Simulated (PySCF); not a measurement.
# How methods differ on the ionisation energy of Po²⁺

Po²⁺ [Xe] 4f14 5d10 6s2 6p2 (3P) → Po³⁺ [Xe] 4f14 5d10 6s2 6p1 (2P), as a difference of total energies. Computed with PySCF 2.14 in aug-cc-pwCVDZ-PP with ECP60MDF, with scalar relativity through the core potential. Correlated levels: valence and next inner shell: nothing frozen outside the core potential. The calculations carry no spin-orbit coupling.

```json
{"method": "UHF", "ionisation energy (eV)": "25.566"}
{"method": "MP2 (valence and next inner shell)", "ionisation energy (eV)": "25.976"}
{"method": "SCS-MP2 (valence and next inner shell)", "ionisation energy (eV)": "25.854"}
{"method": "CCSD (valence and next inner shell)", "ionisation energy (eV)": "25.900"}
{"method": "CCSD(T) (valence and next inner shell)", "ionisation energy (eV)": "25.904"}
```

**Question.** How much does correlation contribute at CCSD(T) (valence and next inner shell)?

**Answer.** 25.904 − (25.566) = 0.338 eV, measured against UHF.

Spin-orbit coupling is strong in these open shells (close to jj coupling). The scalar numbers leave it out and a first-order estimate fails, so it can dominate the gap to the real levels.

Errors of the correlated levels include the incompleteness of this basis.

For comparison: 27.3 ± 0.7 eV (semi-empirical (NIST evaluation); NIST Atomic Spectra Database, ionization energies).
